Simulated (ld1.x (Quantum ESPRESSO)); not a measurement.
## Pseudopotential generation for iron (Fe): ultrasoft, LDA (PZ), scalar-relativistic.

iron, ultrasoft, made with ld1.x (Quantum ESPRESSO) 7.5 (LDA (PZ), scalar-relativistic). Core [Ar], reference 3d5 4s0 4p0 (charge +3). Waves: 4s (bound, empty): rcut 1.46, rcutus 1.58 bohr; 4s channel at 1.65 Ry: rcut 1.46, rcutus 1.58 bohr; 4p (bound, empty): rcut 2.10, rcutus 2.52 bohr; 4p channel at 2.2 Ry: rcut 2.10, rcutus 2.52 bohr; 3d (bound): rcut 1.00, rcutus 1.10 bohr; 3d channel at 0.55 Ry: rcut 1.00, rcutus 1.10 bohr. Local part: all-electron potential smoothed inside 1.04 bohr (lloc = -1). Core correction: none. Augmentation charge: PSQ, inside the norm-conserving radii.

All-electron outer shells of the reference configuration (LDA (PZ), scalar-relativistic, ld1.x):

| shell | level (eV) | outermost node (bohr) | outermost maximum (bohr) |
| --- | --- | --- | --- |
| 3p | -96.90 | 0.30 | 0.71 |
| 3d | -43.51 | – | 0.69 |
| 4s | -31.33 | 0.98 | 2.00 |
| 4p | -24.05 | 1.05 | 2.26 |

Calculated quality:

| Item | Value |
| --- | --- |
| Configuration tests | 5 of 9 tests not solved or not reliable; not counted: 3d7 4s1 4p0 (solver errors, printed error -570 eV); 3d6 4s2 4p0 (solver errors, printed error -562 eV); 3d6 4s2 4p0 (spin-polarised) (solver errors, printed error -10.5 eV); 2 more |
| Lowest eigenvalue of the overlap operator | -0.06 (s channel); it is negative, so in a basis up to 400 Ry S is not positive definite and the file is unfit for use |
| Density cutoff estimated by the generator | 475 Ry |

The ghost test of this file was not conclusive. Its overlap operator is not positive definite in a basis up to 400 Ry (lowest eigenvalue s -0.06), so the file is unfit for use: the generalised eigenproblem breaks down once the basis is large enough, and its test numbers describe a broken file.

Generation and tests took about 2.6 s on one core of a shared server CPU.
